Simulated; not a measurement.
Species: a nucleus of charge 85.8 with 85 electrons. Configuration: [Hg] 6p5.

Calculated with a radial shooting solver on a logarithmic mesh with Libxc functionals: Dirac Kohn-Sham, PBE, spin-unpolarised, spherical densities, finite nucleus; open shells fill j = l - 1/2 first; Fermi nuclear charge, rms radius 5.5391 fm.

Energy parts (hartree):
| part | energy |
|---|---|
| total | -23472.4201 |
| kinetic | 27779.7870 |
| electron-nucleus | -59755.1456 |
| Hartree | 8925.2415 |
| exchange-correlation | -422.3029 |

Orbitals (lengths in bohr, moments of r in powers of bohr; r(90%) holds 90 % of the orbital's charge):
orbital  occ.  eigenvalue (hartree)  r(90%)  small-component weight
1s1/2       2             -3594.982  0.0278                1.08e-01
2s1/2       2             -653.6801  0.0988                2.52e-02
2p1/2       2             -629.2067  0.0860                2.53e-02
2p3/2       4             -529.2583  0.0985                2.20e-02
3s1/2       2             -160.3192   0.240                8.55e-03
3p1/2       2             -149.1426   0.232                8.51e-03
3p3/2       4             -126.5522   0.256                7.52e-03
3d3/2       4             -108.2766   0.230                7.41e-03
3d5/2       6             -103.5423   0.237                7.16e-03
4s1/2       2             -38.31541   0.513                3.01e-03
4p1/2       2             -33.37870   0.519                2.91e-03
4p3/2       4             -27.70805   0.568                2.53e-03
4d3/2       4             -19.68692   0.585                2.33e-03
4d5/2       6             -18.63009   0.601                2.23e-03
4f5/2       6              -8.16440   0.638                1.88e-03
4f7/2       8              -7.90977   0.647                1.84e-03
5s1/2       2              -7.51780    1.10                8.72e-04
5p1/2       2              -5.73248    1.17                7.84e-04
5p3/2       4              -4.55364    1.29                6.61e-04
5d3/2       4              -1.99430    1.58                4.74e-04
5d5/2       6              -1.83563    1.63                4.46e-04
6s1/2       2              -1.02789    2.69                1.68e-04
6p1/2       2              -0.60790    3.22                1.19e-04
6p3/2       3              -0.47097    3.68                9.08e-05

The highest occupied level is 6p3/2 at -12.816 eV. The density falls to 0.001 e/bohr^3 at r = 4.33 bohr. Summed over all electrons, <r^2> = 66.48 bohr^2, which gives a Langevin (diamagnetic) susceptibility term of -52.7 x 10^-6 cm^3/mol.

Time and hardware: the run behind this took 0.22 s of wall time on one thread (processor not recorded).
